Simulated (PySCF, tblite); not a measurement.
Rigid-rotor lines calculated for a species of formula C5H4FO2P (commonest isotopes; wB97X-D/def2-SVPD in PySCF (dipole) on a GFN2-xTB geometry, gas phase), labelled J(Ka,Kc):

```tsv
transition	MHz
1(0,1) ← 0(0,0)	2257.1
2(0,2) ← 1(0,1)	4247.7
1(1,1) ← 0(0,0)	2853.5
2(1,2) ← 1(1,1)	3931.9
2(1,1) ← 1(1,0)	5096.6
```

(1) Find the rotational constants.

(2) What moments of inertia, asymmetry and inertial defect follow?

(3) Which dipole components do these lines need?

(4) Where do these fall, and of which type are they? 3(0,3) ← 2(0,2); 2(2,1) ← 1(1,0); 3(2,1) ← 2(2,0); 2(2,0) ← 2(1,1); 2(1,1) ← 2(0,2); 3(1,2) ← 3(0,3); 2(1,2) ← 1(0,1); 3(1,2) ← 3(1,3); 3(1,3) ← 2(0,2); 3(0,3) ← 2(1,2); 3(3,1) ← 3(2,2); 2(0,2) ← 1(1,1); 1(1,0) ← 1(0,1).

(5) Which structure gave them?

## Answers

(1) 1(0,1) ← 0(0,0) is B + C, 2(1,1) ← 1(1,0) is 3B + C and 2(1,2) ← 1(1,1) is B + 3C, so B − C is half the difference of the last two, 582.4 MHz. 1(1,1) ← 0(0,0) is A + C. A = 2016.1, B = 1419.7, C = 837.4 MHz.

(2) I = 505379 MHz·u·Å² over each constant: Ia = 250.67, Ib = 355.97, Ic = 603.52 u·Å²; κ = (2B − A − C)/(A − C) = -0.012 (asymmetric top); Δ = Ic − Ia − Ib = -3.11 u·Å².

(3) μa and μb (a-type: ΔKa even, ΔKc odd; b-type: both odd). The calculation gives |μa| = 1.55 D, |μb| = 2.38 D, |μc| = 0.00 D.

(4) 
```csv
transition,MHz,type,branch
"1(1,0) ← 1(0,1)",1179,b,Q
"2(1,1) ← 2(0,2)",2028,b,Q
"2(2,0) ← 2(1,1)",2056,b,Q
"3(1,2) ← 3(1,3)",3408,a,Q
"3(1,2) ← 3(0,3)",3502,b,Q
"2(0,2) ← 1(1,1)",3651,b,R
"2(1,2) ← 1(0,1)",4528,b,R
"3(3,1) ← 3(2,2)",4579,b,Q
"3(0,3) ← 2(1,2)",5662,b,R
"3(0,3) ← 2(0,2)",5943,a,R
"3(1,3) ← 2(0,2)",6037,b,R
"2(2,1) ← 1(1,0)",6886,b,R
"3(2,1) ← 2(2,0)",7600,a,R
```

(5) `c1(ocpc1C(C)=O)F`, point group Cs. Three constants can't fix a structure by themselves; this is the one that was computed:
```
atom  x, y, z in Å
C1    -2.131   -0.061    0.257
C2    -1.020    0.925    0.036
O3    -1.186    2.119   -0.053
C4     0.341    0.382   -0.076
P5     1.729    1.481   -0.338
C6     2.716    0.087   -0.331
O7     2.088   -1.095   -0.151
C8     0.790   -0.903   -0.014
F9     0.083   -2.012    0.169
H10   -3.079    0.464    0.323
H11   -2.162   -0.775   -0.565
H12   -1.955   -0.619    1.174
H13    3.781    0.007   -0.449
```

The values belong to one conformer (point group Cs) with, in the numbering `[CH3:1][C:2](=[O:3])[c:4]1[p:5][cH:6][o:7][c:8]1[F:9]`, C1–C2–C4–P5 180°. Its GFN2-xTB frequencies are all real (lowest 45 cm⁻¹). Constants of a rigid frame at the computed geometry: no zero-point averaging, no centrifugal distortion. A rigid rotor knows nothing of internal rotation, which can split or shift real lines.

Time and hardware: one of the runs behind this, the TDDFT wB97X-D/def2-SVPD run (13 atoms in its input), took 54 s of wall time on one thread of Arm Neoverse V1, with a peak memory of 0.96 GiB. The host was shared with other jobs.
